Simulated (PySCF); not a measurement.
Cost of response and excited-state runs on `C#C/C(CF)=C(\Br)C#N`, C₆H₃BrFN

Molfile (atoms numbered from 1):
```
C6H3BrFN
     RDKit          3D

 12 11  0  0  0  0  0  0  0  0999 V2000
    2.7240    0.0226   -0.0531 C   0  0  0  0  0  0  0  0  0  0  0  0
    1.5229   -0.0052   -0.0369 C   0  0  0  0  0  0  0  0  0  0  0  0
    0.1136   -0.0166   -0.0094 C   0  0  0  0  0  0  0  0  0  0  0  0
   -0.5020   -1.3248   -0.4228 C   0  0  0  0  0  0  0  0  0  0  0  0
   -1.8635   -1.3193   -0.3767 F   0  0  0  0  0  0  0  0  0  0  0  0
   -0.5901    1.0729    0.3594 C   0  0  0  0  0  0  0  0  0  0  0  0
    0.3016    2.6896    0.8654 Br  0  0  0  0  0  0  0  0  0  0  0  0
   -1.9910    1.1800    0.4252 C   0  0  0  0  0  0  0  0  0  0  0  0
   -3.1223    1.3443    0.5036 N   0  0  0  0  0  0  0  0  0  0  0  0
    3.7729    0.0460   -0.0691 H   0  0  0  0  0  0  0  0  0  0  0  0
   -0.1552   -2.1268    0.2430 H   0  0  0  0  0  0  0  0  0  0  0  0
   -0.2099   -1.5633   -1.4547 H   0  0  0  0  0  0  0  0  0  0  0  0
  1  2  3  0
  2  3  1  0
  3  4  1  0
  4  5  1  0
  3  6  2  0
  6  7  1  0
  6  8  1  0
  8  9  3  0
  1 10  1  0
  4 11  1  0
  4 12  1  0
M  END
```

PySCF with density fitting, on 1 thread of an Arm Neoverse V1, shared host. Command: `OMP_NUM_THREADS=1 python excited_run.py task.json out`

(1) How long does each of these runs take, and how much memory?
- vibronic structure, B3LYP/6-31G*; full response
- vibronic structure, PBE0/6-31G*; full response; 2 states; 1 bright states

## Answers

(1) 
```
               run         level  basis functions  wall time  peak memory (GiB)
vibronic structure  B3LYP/6-31G*              150       74 s               0.86
vibronic structure   PBE0/6-31G*              150       43 s               0.87
```
Times from a shared host are rough.
